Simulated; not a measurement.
The same hydrolysis along the group Ti, Zr, Hf.

Gas-phase electronic energies from the program, PBE0-D4/def2-TZVP geometries. CCSD(T)/CBS adds triple-zeta CCSD(T) − MP2 to the extrapolated MP2 energy (def2 sets, frozen cores). This one scheme is used for every species. def2 core potentials past Kr. For Hf, Ti, Zr outer-core shells are correlated without core-valence functions, which leaves a few kJ/mol of doubt a bond. Scalar relativity is left out up to krypton. Each species was taken in one conformer, which may not be the lowest.

| reaction | CCSD/CBS(def2) (kJ/mol) | CCSD(T)/CBS(def2) (kJ/mol) |
| --- | --- | --- |
| `[CH3][Ti]12345678([F])([C@H]9[C@@H]1[C@@H]2[C@@H]3[C@H]94)[C@H]1[C@@H]5[C@@H]6[C@@H]7[C@H]18` + H₂O → `[OH][Ti]12345678([F])([C@H]9[C@@H]1[C@@H]2[C@@H]3[C@H]94)[C@H]1[C@@H]5[C@@H]6[C@@H]7[C@H]18` + CH₄ | -109 | -112 |
| `[CH3][Zr]12345678([F])([C@H]9[C@@H]1[C@@H]2[C@@H]3[C@H]94)[C@H]1[C@@H]5[C@@H]6[C@@H]7[C@H]18` + H₂O → `[OH][Zr]12345678([F])([C@H]9[C@@H]1[C@@H]2[C@@H]3[C@H]94)[C@H]1[C@@H]5[C@@H]6[C@@H]7[C@H]18` + CH₄ | -144 | -142 |
| `[CH3][Hf]12345678([F])([C@H]9[C@@H]1[C@@H]2[C@@H]3[C@H]94)[C@H]1[C@@H]5[C@@H]6[C@@H]7[C@H]18` + H₂O → `[OH][Hf]12345678([F])([C@H]9[C@@H]1[C@@H]2[C@@H]3[C@H]94)[C@H]1[C@@H]5[C@@H]6[C@@H]7[C@H]18` + CH₄ | -147 | -145 |

Largest T1 diagnostic: 0.019, for `[OH][Ti]12345678([F])([C@H]9[C@@H]1[C@@H]2[C@@H]3[C@H]94)[C@H]1[C@@H]5[C@@H]6[C@@H]7[C@H]18`.

Wall-clock times of runs on species here (3 to 26 atoms): PBE0-D4/def2-TZVP vibrational analysis (2 runs), 0.8 to 1.7 s each on 2 threads; PBE0-D4/def2-TZVP relaxation (8 runs), 0.8 to 73 s each on 2 to 11 threads, plus one NVIDIA H100 GPU for 6 of the runs. The processor was AMD EPYC 7R13 (where recorded). Some hosts were shared, so the times are rough. The program was a development build.
